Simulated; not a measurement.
Input:

Input:
```yaml
crystal:
  periodic: [false, false, false]
  atoms:
    - {symbol: Zn, position_ang: [-0.00000000, -0.00000000, -0.05266854]}
    - {symbol: H, position_ang: [0.00000000, 0.00000000, 1.58005619]}
basis:
  gaussian:
    orbitals: def2-TZVPD
hamiltonian:
  xc: {name: r2SCAN0}
magnetization: {spin_polarized: true, initial_magnetization: 1}
output: {forces: true}
```

### Question
Predict the final energy.

### Answer
-1779.88091 Eh (r2SCAN0/def2-TZVPD). The basis has 60 functions.

The spin state was set by rule; other spins were not relaxed.
